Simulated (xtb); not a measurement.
xtb input (GFN2-xTB):

```bash
xtb mol.xyz --gfn 2 --sp --chrg 0 --uhf 1
```
mol.xyz:
```
10

F     -2.32559058     0.45638588     0.33888495
C     -1.27837284    -0.41585986     0.49200474
F     -1.79657536    -1.67751185     0.37274489
C     -0.27766050    -0.18684430    -0.57696781
C      1.08128714     0.31858886    -0.26623015
F      1.06560880     1.63331031     0.05983329
F      1.62542675    -0.33056019     0.78701793
F      1.90923411     0.17452454    -1.31229427
H     -0.88499384    -0.30144909     1.50233486
H     -0.56946227    -0.29919712    -1.61085634
```

Output:

```
-----------------------------------------------------------
     |                   =====================                   |
     |                           x T B                           |
     |                   =====================                   |
     |                         S. Grimme                         |
     |          Mulliken Center for Theoretical Chemistry        |
     |                    University of Bonn                     |
      -----------------------------------------------------------

   xtb is free software: you can redistribute it and/or modify it under
   the terms of the GNU Lesser General Public License as published by
   the Free Software Foundation, either version 3 of the License, or
   (at your option) any later version.

   xtb is distributed in the hope that it will be useful,
   but WITHOUT ANY WARRANTY; without even the implied warranty of
   MERCHANTABILITY or FITNESS FOR A PARTICULAR PURPOSE.  See the
   GNU Lesser General Public License for more details.

   Cite this work as:
   * C. Bannwarth, E. Caldeweyher, S. Ehlert, A. Hansen, P. Pracht,
     J. Seibert, S. Spicher, S. Grimme, WIREs Comput. Mol. Sci., 2020, 11,
     e01493. DOI: 10.1002/wcms.1493

   for GFN2-xTB:
   * C. Bannwarth, S. Ehlert and S. Grimme., J. Chem. Theory Comput., 2019,
     15, 1652-1671. DOI: 10.1021/acs.jctc.8b01176
   for GFN1-xTB:
   * S. Grimme, C. Bannwarth, P. Shushkov, J. Chem. Theory Comput., 2017,
     13, 1989-2009. DOI: 10.1021/acs.jctc.7b00118
   for GFN0-xTB:
   * P. Pracht, E. Caldeweyher, S. Ehlert, S. Grimme, ChemRxiv, 2019, preprint.
     DOI: 10.26434/chemrxiv.8326202.v1
   for GFN-FF:
   * S. Spicher and S. Grimme, Angew. Chem. Int. Ed., 2020, 59, 15665-15673.
     DOI: 10.1002/anie.202004239

   for ALPB and GBSA implicit solvation:
   * S. Ehlert, M. Stahn, S. Spicher, S. Grimme, J. Chem. Theory Comput.,
     2021, 17, 4250-4261. DOI: 10.1021/acs.jctc.1c00471

   for ddCOSMO and CPCM-X implicit solvation:
   * M. Stahn, S. Ehlert, S. Grimme, J. Phys. Chem. A,
     2023, XX, XXXX-XXXX. DOI: 10.1021/acs.jpca.3c04382

   for DFT-D4:
   * E. Caldeweyher, C. Bannwarth and S. Grimme, J. Chem. Phys., 2017,
     147, 034112. DOI: 10.1063/1.4993215
   * E. Caldeweyher, S. Ehlert, A. Hansen, H. Neugebauer, S. Spicher,
     C. Bannwarth and S. Grimme, J. Chem. Phys., 2019, 150, 154122.
     DOI: 10.1063/1.5090222
   * E. Caldeweyher, J.-M. Mewes, S. Ehlert and S. Grimme, Phys. Chem. Chem. Phys.
     2020, 22, 8499-8512. DOI: 10.1039/D0CP00502A

   for sTDA-xTB:
   * S. Grimme and C. Bannwarth, J. Chem. Phys., 2016, 145, 054103.
     DOI: 10.1063/1.4959605

   in the mass-spec context:
   * V. Asgeirsson, C. Bauer and S. Grimme, Chem. Sci., 2017, 8, 4879.
[...]
         ::                     SUMMARY                     ::
         :::::::::::::::::::::::::::::::::::::::::::::::::::::
         :: total energy             -31.023777548175 Eh    ::
         :: gradient norm              0.020457885276 Eh/a0 ::
         :: HOMO-LUMO gap             11.226470747218 eV    ::
         ::.................................................::
         :: SCC energy               -31.141201657699 Eh    ::
         :: -> isotropic ES            0.067849302369 Eh    ::
         :: -> anisotropic ES          0.003122864392 Eh    ::
         :: -> anisotropic XC         -0.027430295071 Eh    ::
         :: -> dispersion             -0.005088635284 Eh    ::
         :: repulsion energy           0.117424109524 Eh    ::
         :: add. restraining           0.000000000000 Eh    ::
         :: total charge               0.000000000000 e     ::
         :::::::::::::::::::::::::::::::::::::::::::::::::::::

           -------------------------------------------------
          |                Property Printout                |
           -------------------------------------------------

    * Orbital Energies and Occupations

         #    Occupation            Energy/Eh            Energy/eV
      -------------------------------------------------------------
         1        2.0000           -0.9104215             -24.7738
       ...           ...                  ...                  ...
        13        2.0000           -0.6194521             -16.8561
        14        2.0000           -0.5911535             -16.0861
        15        2.0000           -0.5773944             -15.7117
        16        2.0000           -0.5757830             -15.6679
        17        2.0000           -0.5654067             -15.3855
        18        2.0000           -0.5640959             -15.3498
        19        2.0000           -0.5638746             -15.3438
        20        2.0000           -0.5501043             -14.9691
        21        2.0000           -0.5458132             -14.8523
        22        2.0000           -0.5403759             -14.7044
        23        2.0000           -0.5299634             -14.4210
        24        2.0000           -0.5096271             -13.8677
        25        1.0000           -0.4472092             -12.1692 (HOMO)
Note: The following floating-point exceptions are signalling: IEEE_UNDERFLOW_FLAG IEEE_DENORMAL
normal termination of xtb
        26                         -0.0346439              -0.9427 (LUMO)
        27                         -0.0075853              -0.2064
        28                         -0.0018474              -0.0503
        29                          0.0195913               0.5331
        30                          0.0484415               1.3182
        31                          0.0612368               1.6663
        32                          0.0962342               2.6187
        33                          0.1993795               5.4254
        34                          0.2447172               6.6591
      -------------------------------------------------------------
                  HL-Gap            0.4125652 Eh           11.2265 eV
             Fermi-level           -0.3596723 Eh           -9.7872 eV

     #   Z          covCN         q      C6AA      α(0)
     1   9 F        0.786    -0.199    11.225     3.958
     2   6 C        3.469     0.308    17.653     6.306
     3   9 F        0.787    -0.200    11.236     3.959
     4   6 C        2.892    -0.071    29.765     8.945
     5   6 C        3.330     0.490    17.316     6.604
     6   9 F        0.789    -0.187    11.105     3.936
     7   9 F        0.789    -0.192    11.155     3.945
     8   9 F        0.790    -0.182    11.047     3.926
     9   1 H        0.924     0.097     1.810     2.104
    10   1 H        0.926     0.136     1.493     1.911

 Mol. C6AA /au·bohr⁶  :       1076.038054
 Mol. C8AA /au·bohr⁸  :      22816.605126
 Mol. α(0) /au        :         45.593690

Wiberg/Mayer (AO) data.
largest (>0.10) Wiberg bond orders for each atom

 ---------------------------------------------------------------------------
     #   Z sym  total        # sym  WBO       # sym  WBO       # sym  WBO
 ---------------------------------------------------------------------------
     1   9 F    1.068 --     2 C    0.935
     2   6 C    3.868 --     4 C    1.030     9 H    0.946     3 F    0.942
                             1 F    0.935
     3   9 F    1.065 --     2 C    0.942
     4   6 C    3.213 --     2 C    1.030     5 C    1.003    10 H    0.955
     5   6 C    3.860 --     4 C    1.003     8 F    0.963     7 F    0.944
                             6 F    0.934
     6   9 F    1.091 --     5 C    0.934
     7   9 F    1.084 --     5 C    0.944
     8   9 F    1.094 --     5 C    0.963
     9   1 H    0.991 --     2 C    0.946
    10   1 H    0.982 --     4 C    0.955
 ---------------------------------------------------------------------------

Topologies differ in total number of bonds
Writing topology from bond orders to xtbtopo.mol

molecular dipole:
                 x           y           z       tot (Debye)
 q only:       -0.083      -0.110      -0.144
   full:       -0.029      -0.092      -0.130       0.410
molecular quadrupole (traceless):
                xx          xy          yy          xz          yz          zz
 q only:       -5.342      -1.591      -0.498       0.734       0.411       5.840
  q+dip:       -6.068      -1.186      -2.364       1.366       0.671       8.432
   full:       -6.264      -1.618      -1.364       1.176       0.551       7.628

           -------------------------------------------------
          | TOTAL ENERGY              -31.023777548175 Eh   |
          | GRADIENT NORM               0.020457885276 Eh/α |
          | HOMO-LUMO GAP              11.226470747218 eV   |
           -------------------------------------------------

------------------------------------------------------------------------
------------------------------------------------------------------------
 total:
 SCF:
```
